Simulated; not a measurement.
A structure relaxed at PBE-D4/def2-SVP, charge 0, singlet:

Cartesian coordinates in Å:
```
Sn 0.707 1.886 -1.545
O 1.327 -0.143 -1.694
Sn 0.267 -1.983 -1.570
O -1.464 -1.521 -0.424
Sn -2.523 0.290 -0.076
O -1.086 1.826 -0.401
O 1.463 1.520 0.423
Sn 2.522 -0.291 0.075
O 1.086 -1.826 0.401
Sn -0.708 -1.886 1.544
O -1.328 0.143 1.693
Sn -0.267 1.983 1.570
O 2.759 2.397 -2.156
O 4.029 0.966 -0.924
C 3.867 1.914 -1.759
C 5.122 2.505 -2.365
O 0.750 4.037 -1.078
O 0.190 4.090 1.127
C 0.533 4.631 0.026
C 0.667 6.138 0.026
O 2.152 -2.936 -2.191
O 3.712 -1.830 -0.957
C 3.340 -2.718 -1.790
C 4.417 -3.630 -2.336
O -0.190 -4.091 -1.127
O -0.750 -4.037 1.078
C -0.532 -4.632 -0.026
C -0.663 -6.139 -0.025
O -4.029 -0.965 0.924
O -2.759 -2.397 2.156
C -3.868 -1.913 1.759
C -5.122 -2.503 2.366
O -3.712 1.830 0.956
O -2.152 2.936 2.190
C -3.341 2.718 1.789
C -4.419 3.629 2.335
H 0.077 2.151 -3.122
H 4.957 3.562 -2.643
H 5.974 2.402 -1.669
H 5.362 1.940 -3.289
H -0.335 6.578 -0.161
H 1.011 6.494 1.014
H 1.347 6.469 -0.779
H -0.403 -2.081 -3.150
H 5.397 -3.119 -2.336
H 4.491 -4.518 -1.674
H 4.149 -3.982 -3.348
H 0.339 -6.576 0.171
H -1.348 -6.470 0.776
H -1.000 -6.497 -1.014
H -3.454 0.411 -1.515
H -4.958 -3.560 2.644
H -5.361 -1.937 3.291
H -5.975 -2.399 1.671
H -5.395 3.113 2.346
H -4.145 3.991 3.343
H -4.502 4.510 1.666
H 3.454 -0.411 1.514
H -0.078 -2.151 3.121
H 0.402 2.081 3.150
```

Task: Give its formula and point group.

Result: C12H24O18Sn6 (started as a model of: [RSn(O)(O2CR')]6, R = H, R' = Me). Point group Ci (tolerance 0.1 Å).

Task: Summarise the bond lengths by kind (pairs closer than 1.2 times the sum of covalent radii, bridged metal pairs left out).

Result: 30 × O–Sn 2.13 to 2.20 Å; 12 × C–O 1.27 Å; 6 × C–C 1.51 Å; 18 × C–H 1.10 to 1.11 Å; 6 × H–Sn 1.72 Å.

In the def2 sets Sn takes a core potential; there is no spin–orbit coupling. Single mean-field runs in def2-SVP are fitted with def2-universal-jkfit.

Run time: the PBE-D4/def2-SVP relaxation behind this (60 atoms in its input) needed 25 s (wall time) on one NVIDIA H100 GPU, with 4 threads of AMD EPYC 7R13. Launch command: `dft run in.yaml --threads 4 --pin off --events-out ev --progress --plain --max-ram 46080MiB --backend cuda --devices 0, --max-vram 37GiB`. The host and GPU were shared, and the program was a development build.
